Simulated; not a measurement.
**Which is lower?**

Two relaxed structures of CH$_{2}$OSSi, singlet (PBE0-D4/def2-TZVP; forces vanish, vibrations not checked).

A:

```tsv
atom	x (Å)	y (Å)	z (Å)
O1	-1.0292	1.3032	-2.0138
Si2	-0.1526	-1.1695	0.1380
C3	0.7391	0.3358	-0.1069
S4	-0.7636	0.8136	-0.6609
H5	1.6700	0.8858	-0.0758
H6	-1.2384	1.7624	0.1939
```

B:

```
6
angstrom
O -0.8580 -2.3714 0.5476
Si -0.1245 -1.0817 0.2475
C 0.8880 0.2390 0.0591
S -0.4855 0.8285 -0.9419
H 1.8095 0.7770 0.1932
H -1.2296 1.6085 -0.1055
```

Computed with an electronic-structure code (basis: def2-TZVPP); correlated methods freeze the cores. B3LYP uses VWN-RPA correlation.

(1) Which structure is lower at CCSD(T), and by how much? (To be estimated.)

No T1 diagnostic of these runs exceeds 0.019.

Results:

(1) The calculation gives: B, by 1.616 eV (electronic energy, against the other). By their contacts, A is CH₂OSSi ([O][SH]1[CH][Si]1) and B is CH₂OSSi ([O][Si]1[CH][SH]1).

All methods give the same order:

```tsv
method	E(B) − E(A) (eV)
PBE-D4	-1.356
r2SCAN-D4	-1.479
PBE0-D4	-1.374
B3LYP-D4	-1.519
wB97M-V	-1.518
HF	-1.650
MP2	-1.681
CCSD	-1.642
CCSD(T)	-1.616
```

Labels in which every atom is bracketed show which atoms are joined, not bond orders.

For scale, one of the runs: CCSD(T)/def2-TZVPP, 174 basis functions, launched by `dft run in.yaml --threads 2 --pin off --events-out ev --progress --plain --max-ram 4352MiB`. Hardware: 2 CPU threads of an Arm Neoverse N1, shared host. Wall time 59 s; peak host memory 1.5 GiB.
